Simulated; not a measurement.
Reactions of `CN([SiH3])B[SiH3]`.

Calculated with an electronic-structure code (gas phase, PBE0-D4/def2-TZVP geometries, no zero-point term in ΔE). CCSD(T)/CBS is the MP2 limit (def2-TZVPP, def2-QZVPP) plus CCSD(T) − MP2 in def2-TZVPP, frozen cores. This one scheme is used for every species. Functionals use def2-TZVPP. For Ge, Se outer-core shells are correlated without core-valence functions, which leaves a few kJ/mol of doubt a bond. Scalar relativity is left out up to krypton. One conformer a species, not always the lowest.

```json
{"reaction": "`CN([SiH3])B[SiH3]` + `F[SiH2]C(F)[SiH3]` → `FC([SiH3])B[SiH3]` + `CN([SiH3])[SiH2]F`", "CCSD(T)/CBS(def2) (eV)": "0.33"}
{"reaction": "`CN([SiH3])B[SiH3]` + `N=C[SiH3]` → `N=C([SiH3])[SiH3]` + `CNB[SiH3]`", "CCSD(T)/CBS(def2) (eV)": "0.40"}
{"reaction": "`CN([SiH3])B[SiH3]` + `[CH2]1[NH][GeH2]1` → `C[N]1[CH2][GeH2]1` + `[SiH3]BN[SiH3]`", "CCSD(T)/CBS(def2) (eV)": "-0.06"}
{"reaction": "`CN([SiH3])B[SiH3]` + CH₃SH → `CSB[SiH3]` + `CN[SiH3]`", "CCSD(T)/CBS(def2) (eV)": "?"}
{"reaction": "`CN([SiH3])B[SiH3]` + `B[Si](O)(F)Cl` → `B[Si](F)(Cl)O[SiH3]` + `BN(C)[SiH3]`", "CCSD(T)/CBS(def2) (eV)": "-1.28"}
{"reaction": "`CN([SiH3])B[SiH3]` + `OCS` → `[SiH3]BOCS` + `CN[SiH3]`", "CCSD(T)/CBS(def2) (eV)": "?"}
{"reaction": "`CN([SiH3])B[SiH3]` + `FC1O[SiH2]1` → `F[C@H]1O[Si@H]1[SiH3]` + `CNB[SiH3]`", "CCSD(T)/CBS(def2) (eV)": "0.24"}
{"reaction": "`CN([SiH3])B[SiH3]` + `O[SiH2]OCF` → `FCOB[SiH3]` + `CN([SiH3])[SiH2]O`", "CCSD(T)/CBS(def2) (eV)": "0.50"}
{"reaction": "`CN([SiH3])B[SiH3]` + `B[Se]CF` → `CB[Se]CF` + `[SiH3]BN[SiH3]`", "CCSD(T)/CBS(def2) (eV)": "?"}
{"reaction": "`CN([SiH3])B[SiH3]` + `FC1C=C1` → `FC1([SiH3])C=C1` + `BN(C)[SiH3]`", "CCSD(T)/CBS(def2) (eV)": "-0.10"}
```

**Question.** Fill in the missing values. (An estimate is asked.)

**Answer.** The calculation gave: `CN([SiH3])B[SiH3]` + CH₃SH → `CSB[SiH3]` + `CN[SiH3]`: +0.30 eV; `CN([SiH3])B[SiH3]` + `OCS` → `[SiH3]BOCS` + `CN[SiH3]`: -0.03 eV; `CN([SiH3])B[SiH3]` + `B[Se]CF` → `CB[Se]CF` + `[SiH3]BN[SiH3]`: -0.83 eV.

Largest T1 diagnostic: 0.016, for `F[C@H]1O[Si@H]1[SiH3]`.

Wall times of runs on species here (6 to 15 atoms): PBE0-D4/def2-TZVPP single point (27 runs), 0.35 to 10 s each on 2 to 4 threads, plus one NVIDIA H100 GPU for one of the runs; CCSD(T)/def2-TZVPP single point (27 runs), 1.4 s to 11 min each on 2 to 4 threads, plus one NVIDIA H100 GPU for one of the runs. They ran on various AMD EPYC, Arm Neoverse and Intel Xeon processors (where recorded). Some hosts and some GPUs were shared with other jobs. The program was a development build.
